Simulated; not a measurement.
Reaction (formal exchange of groups at the Sn–N bond): `[NH2][Sn]([NH2])([NH2])[NH2]` + `CCCC` → `[NH2][SnH]([NH2])[NH2]` + `CCCCN`

Program: an electronic-structure code. Geometries: PBE0-D4/def2-TZVP. ΔE: electronic, gas phase. CCSD(T)/CBS is the MP2 limit (def2-TZVPP, def2-QZVPP) plus CCSD(T) − MP2 in def2-TZVPP, frozen cores. Functionals use def2-TZVPP. B3LYP here is the variant with VWN-RPA as its local correlation; programs differ in this. def2 core potentials past Kr. For Sn outer-core shells are correlated without core-valence functions, which leaves a few kJ/mol of doubt a bond. Each species was taken in one conformer, which may not be the lowest.

Problem. Is it downhill or uphill in electronic energy at CCSD(T)/CBS, and by how much? (An estimate is asked.)

Solution. The calculation gave: Uphill: ΔE = +93.3 kJ/mol.

Problem. What do these levels give: PBE-D4, B3LYP-D4, ωB97X-V, PBE0, B3LYP, HF/def2-TZVPP, SCS-MP2/def2-TZVPP, CCSD(T)/def2-TZVPP, MP2/def2-QZVPP, SCS-MP2/def2-QZVPP, HF/CBS(def2), CCSD/CBS(def2)? (An estimate is asked.)

Solution. The calculation gave: PBE-D4 84.2, B3LYP-D4 87.5, ωB97X-V 84.2, PBE0 83.6, B3LYP 88.6, HF/def2-TZVPP 87.3, SCS-MP2/def2-TZVPP 94.6, CCSD(T)/def2-TZVPP 90.6, MP2/def2-QZVPP 98.6, SCS-MP2/def2-QZVPP 96.3, HF/CBS(def2) 87.7, CCSD/CBS(def2) 92.0 kJ/mol.

Largest T1 diagnostic among the species: 0.012.

In def2-TZVPP, CCSD(T) changes the Hartree–Fock value by +3.4 kJ/mol (the triples alone add +1.3 kJ/mol) and MP2 changes it by +9.7 kJ/mol.

Wall-clock times of runs on species here (11 to 16 atoms): PBE0-D4/def2-TZVPP single point (4 runs), 1.9 to 6 s each on 2 to 4 threads, plus one NVIDIA H100 GPU for one of the runs; PBE0-D4/def2-TZVP vibrational analysis (3 runs), 2.3 to 3.4 min each on 2 to 4 threads, plus one NVIDIA H100 GPU for one of the runs. They ran on various AMD EPYC and Intel Xeon processors (where recorded). Some hosts and some GPUs were shared, so the times are rough. The program was a development build.
